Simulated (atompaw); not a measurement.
**Pseudopotential generation for phosphorus: PAW (atompaw), PBE, non-relativistic.**

```
Element                 : P (Z = 15)
Generator               : atompaw 4.2.0.5
Type                    : PAW
Functional              : PBE
Relativity              : non-relativistic
Frozen core             : [Ne]
Valence charge          : 5
Reference configuration : 3s2 3p1.5 (charge +1.5)
Partial waves           : 3s (bound): rc 1.95 bohr; 3s channel at 0.75 Ry: rc 1.95 bohr; 3p (bound): rc 1.95 bohr; 3p channel at -0.95 Ry: rc 1.95 bohr; 3d channel at 0.05 Ry: rc 1.40 bohr; 3d channel at 2.4 Ry: rc 1.95 bohr
Local potential         : troulliermartins scheme with l = 3 at 0 Ry, radius 1.60 bohr
Core correction         : smooth core density matched at 1.25 bohr
Augmentation charge     : besselshape compensation charge, radius 1.50 bohr; PAW radius 1.95 bohr; waves and projectors: custom rrkj gramschmidtortho
```

All-electron outer shells of the reference configuration (PBE, non-relativistic, ld1.x):

| shell | level (eV) | outermost node (bohr) | outermost maximum (bohr) |
| --- | --- | --- | --- |
| 3s | -28.39 | 0.65 | 1.54 |
| 3p | -19.11 | 0.64 | 1.72 |

What the tests gave:

```json
{"Cutoffs needed": "12 Ry and 18 Ry (the cutoffs (Ry, on a coarse ladder) from which the occupation-weighted sum of valence levels, in a spherical-Bessel basis at the reference potential, stays within 10 and 1 mRy of its value at 400 Ry)", "Ghost test": "no extra level below or beside the all-electron valence levels (s, p, d, f tested) (spherical-Bessel basis up to 400 Ry, 20 bohr box)", "Lowest eigenvalue of the overlap operator": "0.43 (s channel)", "Overlap eigenvalues printed by atompaw (projector basis)": "0.00875, 0.226, 0.321, 0.848, 3.78, 71", "Share of each valence orbital outside the PAW sphere": "3s 35 %, 3p 49 %"}
```

Generation and tests took about 0.35 s on one core of a shared server CPU.
